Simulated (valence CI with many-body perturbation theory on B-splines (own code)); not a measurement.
Which ion has this spectrum?

A relativistic CI+MBPT calculation for an atom or ion with 24 electrons gives these levels (cm⁻¹):

```csv
J,Parity,E,g
4,even,0,1.20
2,even,98424,1.21
0,even,334313,
4,even,1866952,1.18
3,even,1869856,1.29
1,even,1930558,1.19
6,even,1937908,1.08
5,even,1946579,1.12
2,even,2041184,1.00
3,even,2056677,1.06
0,even,2150638,
4,even,2218409,1.04
1,even,2240641,1.28
3,even,2241792,1.05
```

The energies are calculated, and their last digits are not significant.

Question: Which is it?
A. Es75+
B. Cm72+
C. Bk73+
D. Pu70+

Answer: B. Cm72+, ground level (3d3/2^4 3d5/2^2) J=4.

Run time: the calculation behind this needed 2.8 min of wall time on one thread of Intel Xeon at 2.3 GHz. The host was shared, so the time is rough.
